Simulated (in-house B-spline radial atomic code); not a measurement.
Radial electron density of Th3+, [Rn] 5f1. Level of theory: Dirac-Hartree-Fock, average of configuration, Fermi nucleus of rms radius 5.7848 fm, inside a hard spherical wall at 4.58 bohr; calculated with a B-spline radial code for spherical atoms.

Columns: r (bohr), 4πr²n(r) (electrons per bohr), bar.

```
0.000339    4.329 #
0.000419    5.942 ##
0.000518    8.107 ##
0.000639    10.95 ###
 0.00079    14.75 ####
0.000976    19.69 #####
 0.00121    26.17 #######
 0.00149    34.13 #########
 0.00184     44.1 ###########
 0.00227    56.08 ##############
 0.00281    70.24 ##################
 0.00347    85.79 ######################
 0.00428    101.8 ##########################
 0.00529    117.1 ##############################
 0.00654    129.5 #################################
 0.00808    136.7 ###################################
 0.00998    137.5 ###################################
  0.0123    132.4 ##################################
  0.0152    124.9 ################################
  0.0188      121 ###############################
  0.0232    127.1 ################################
  0.0287    144.3 #####################################
  0.0355    164.5 ##########################################
  0.0438    173.4 ############################################
  0.0541      163 #########################################
  0.0668    144.3 #####################################
  0.0826    140.6 ####################################
   0.102    157.7 ########################################
   0.126    166.7 ##########################################
   0.156    141.3 ####################################
   0.192    107.1 ###########################
   0.238    104.5 ###########################
   0.293      119 ##############################
   0.363    104.9 ###########################
   0.448    67.08 #################
   0.553    42.65 ###########
   0.683     36.2 #########
   0.844    29.29 #######
    1.04    19.02 #####
    1.29    11.98 ###
    1.59    8.687 ##
    1.97    5.611 #
    2.43     2.65 #
       3   0.8079 
    3.71   0.1265 
    4.53 0.0002914
```

On this grid the curve has 4 maxima, near 0.00998, 0.0438, 0.126, 0.293 bohr.

The 6p3/2 radial function P(r) = rR(r), positive near the nucleus, with its small component Q(r) (sign convention: Q ≈ (P' + κP/r)/2c):

```tsv
r (bohr)	P	Q
0.000976	0.001025	-0.0001737
0.00149	0.002226	-0.0003779
0.00227	0.004756	-0.0008098
0.00347	0.01003	-0.001716
0.00529	0.02043	-0.003522
0.00808	0.03986	-0.006964
0.0123	0.07193	-0.01288
0.0188	0.1158	-0.02177
0.0287	0.1506	-0.03151
0.0438	0.1234	-0.03506
0.0668	-0.0191	-0.02235
0.102	-0.1945	0.005357
0.156	-0.1121	0.02062
0.238	0.2368	0.002687
0.363	0.1688	-0.01393
0.553	-0.3779	-0.001204
0.844	-0.2341	0.009059
1.29	0.6065	0.001256
1.97	0.8245	-0.004185
3	0.3639	-0.002322
4.53	0.007112	-0.0005312
```

Cost: the calculation behind this needed 1 s of wall time on one thread (processor not recorded).
